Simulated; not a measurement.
Coulomb parameter of the 5d shell of neutral iridium in the model configuration [Xe] 4f14 5d7.5 6s1.5, as a second difference U = [E(n + 0.5) + E(n - 0.5) - 2 E(n)] / (0.5)^2 with all orbitals relaxed. "Bare": the charge of the atom changes with n. "Screened": the 6s shell takes up the change at fixed total charge, which measures U(5d,5d) + U(6s,6s) - 2 U(5d,6s). Method: scalar-relativistic Kohn-Sham, r2SCAN, spin-unpolarised, spherical densities, finite nucleus; meta-GGA in the generalised Kohn-Sham scheme; Fermi nuclear charge, rms radius 5.4032 fm; computed with a radial shooting solver on a logarithmic mesh with Libxc functionals. Estimate both.

Answer. U(bare) = 9.267 eV, U(screened by 6s) = 0.799 eV, against the Slater integral F0(5d,5d) = 14.259 eV with frozen orbitals. The step up makes a negative ion, whose loosely bound charge lowers the bare value.

Time and hardware: 5 timed runs behind this took 0.19 to 0.21 s of wall time each (median 0.2 s), on one thread (processor not recorded).
